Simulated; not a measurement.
The ruthenium ion Ru+, configuration [Kr] 4d7 (the NIST ground configuration).

Method: scalar-relativistic Kohn-Sham, exchange-only LDA, spin-polarised, spherical densities, point nucleus; open shells are filled with parallel spins first (spin-orbit coupling, left out, can overturn this in heavy ions); computed with a radial shooting solver on a logarithmic mesh with Libxc functionals.

Energy parts (eV):
| part | energy |
|---|---|
| total | -123049.519 |
| kinetic | 127292.551 |
| electron-nucleus | -296832.654 |
| Hartree | 49881.374 |
| exchange | -3390.790 |

Orbitals (lengths in bohr, moments of r in powers of bohr; r(90%) holds 90 % of the orbital's charge):
orbital  occ.  eigenvalue (eV)      <r^4>     <r^2>  r(90%)
1s up       1        -21913.19  5.929e-06  0.001513  0.0600
1s down     1        -21913.19  5.929e-06  0.001513  0.0600
2s up       1        -3156.164   0.001080   0.02507   0.225
2s down     1        -3155.769   0.001080   0.02506   0.225
2p up       3        -2829.193  0.0007725   0.01971   0.207
2p down     3        -2828.886  0.0007723   0.01971   0.207
3s up       1        -559.9724    0.05364    0.1865   0.596
3s down     1        -559.6843    0.05356    0.1864   0.595
3p up       3        -452.5692    0.05831    0.1896   0.609
3p down     3        -452.2547    0.05817    0.1894   0.609
3d up       5        -279.2006    0.06006    0.1773   0.613
3d down     5        -278.7808    0.05979    0.1770   0.612
4s up       1         -83.3326      2.119     1.181    1.49
4s down     1         -81.2905      2.096     1.174    1.48
4p up       3         -53.5252      3.454     1.468    1.68
4p down     3         -51.3526      3.430     1.461    1.68
4d up       5         -12.4232      22.99     3.321    2.67
4d down     2         -10.2215      28.06     3.551    2.78
5s up       0         -10.4187      165.8     10.29    4.44
5s down     0          -9.0983      208.6     11.42    4.71
5p up       0          -5.8762      490.1     17.32    5.82
5p down     0          -5.0665      693.5     20.41    6.36

The highest occupied level is 4d down at -10.221 eV. The configuration is held as typed, so some empty levels lie below it. The density falls to 0.001 e/bohr^3 at r = 3.86 bohr. For comparison, the ionisation energy in NIST's Atomic Spectra Database is 16.8 eV (semi-empirical). In exact Kohn-Sham theory the highest level is minus the ionisation energy, but local and semilocal functionals leave it too shallow, through self-interaction and a potential that decays too fast; potentials with the right tail come closer.

Timing: the calculation behind this took 0.28 s (wall time) on one thread (processor not recorded).
